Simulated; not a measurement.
Reactions of C$_{2}$H$_{9}$BOSi (`B[SiH2]OCC`).

Gas-phase electronic energies from the program, PBE0-D4/def2-TZVP geometries. CCSD(T)/CBS is the MP2 limit (def2-TZVPP, def2-QZVPP) plus CCSD(T) − MP2 in def2-TZVPP, frozen cores. This one scheme is used for every species. Functionals use def2-TZVPP. For Ga outer-core shells are correlated without core-valence functions, which leaves a few kJ/mol of doubt a bond. Scalar relativity is left out up to krypton. Each species was taken in one conformer, which may not be the lowest.

| reaction | r2SCAN-D4 (kJ/mol) | PBE-D4 (kJ/mol) | B2PLYP (kJ/mol) | MP2/CBS(def2) (kJ/mol) | CCSD(T)/CBS(def2) (kJ/mol) |
| --- | --- | --- | --- | --- | --- |
| `B[SiH2]OCC` + `C[SiH2]F` → `B[SiH2][SiH](C)F` + `CCO` | 74 | 55 | 88 | 90 | 83 |
| `B[SiH2]OCC` + `OBF` → `BOBF` + `CCO[SiH3]` | -137 | -126 | -147 | -147 | -141 |
| `B[SiH2]OCC` + CH₃OH → `CCO[SiH2]OC` + BH₃ | -131 | -113 | -139 | -145 | -136 |
| `B[SiH2]OCC` + `CC(C)Cl` → `CCO[SiH2]Cl` + `BC(C)C` | -178 | -168 | -179 | -188 | -177 |
| `B[SiH2]OCC` + `N[SiH2]F` → `B[SiH2]N[SiH2]F` + `CCO` | 37 | 32 | 46 | 40 | 40 |
| `B[SiH2]OCC` + `C=CN[SiH3]` → `BN([SiH3])C=C` + `CCO[SiH3]` | -157 | -153 | -163 | -172 | -164 |
| `B[SiH2]OCC` + H₂O → `B[SiH2]O` + `CCO` | 3 | 3 | 2 | 9 | 8 |
| `B[SiH2]OCC` → `B[SiH2]O` + `C=C` | 78 | 77 | 61 | 71 | 65 |
| `B[SiH2]OCC` + `[OH][Ga]([Cl])[O][SiH3]` → `B[O][Ga]([Cl])[O][SiH3]` + `CCO[SiH3]` | -157 | -149 | -165 | -164 | -159 |
| `B[SiH2]OCC` + H₂ → `B[SiH2]OC` + CH₄ | -57 | -55 | -63 | -54 | -56 |

Largest T1 diagnostic: 0.014, for `B[O][Ga]([Cl])[O][SiH3]`.

Wall-clock times of runs on species here (2 to 16 atoms): PBE-D4/def2-TZVPP single point (25 runs), 0.1 to 5.5 s each on 2 to 4 threads, plus one NVIDIA H100 GPU for 3 of the runs; PBE0-D4/def2-TZVP vibrational analysis (24 runs), 0.15 s to 5.3 min each on 2 to 4 threads, plus one NVIDIA H100 GPU for 4 of the runs. They ran on various AMD EPYC and Arm Neoverse processors (where recorded). Some hosts and some GPUs were shared, and the program was a development build.
